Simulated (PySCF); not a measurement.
**Electron correlation in Si (silicon, neutral)**

[Ne] 3s2 3p1 3d1, one real determinant (an excited configuration). Computed with PySCF 2.14 in dyall-av3z (19s12p3d2f, 84 functions), with the non-relativistic Hamiltonian (point nucleus). Frozen: [Ne]; 4 electrons correlated; the 23 highest virtual orbitals of each spin left out.

```csv
level,correlation energy (mhartree)
CCSD,-94.97
(T),-24.85
CCSD(T),-119.82
```

Diagnostics: T1 = 0.082, D1 = 0.2272, largest double amplitude 0.632.

The real determinant used has ⟨L²⟩ near 8 against 12 for a pure F term, so it mixes terms. The outer electron is Rydberg-like, and this basis confines it to a smaller radius and binds it less than a complete one would. T1 exceeds 0.03, a sign that the reference determinant is poor. A double-excitation amplitude exceeds 0.15, a sign of near-degeneracy.

Cost of the coupled-cluster step: roughly 3 core-seconds, for 4 correlated electrons.

The reference is one real determinant that mixes LS terms of this configuration.
